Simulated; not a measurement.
Species: CH8Si3, SMILES `C=[Si]([SiH3])[SiH3]` (charge 0, multiplicity 1).

**Question.** Give a relaxed geometry from the program with PBE0-D3(BJ)/def2-TZVP.

**Answer.** the end point of this relaxation (outside a Z-matrix the atoms follow the SMILES, hydrogens last).
Cartesian coordinates (Å) in one orientation:
```xyz
12

C      0.608     1.967     0.020
Si     0.102     0.329     0.003
Si    -2.132    -0.151    -0.439
Si     1.672    -1.336     0.424
H     -0.076     2.789    -0.167
H      1.634     2.257     0.219
H     -2.747    -0.883     0.701
H     -2.254    -1.004    -1.652
H     -2.859     1.127    -0.658
H      1.764    -2.272    -0.729
H      2.995    -0.697     0.649
H      1.291    -2.124     1.627
```
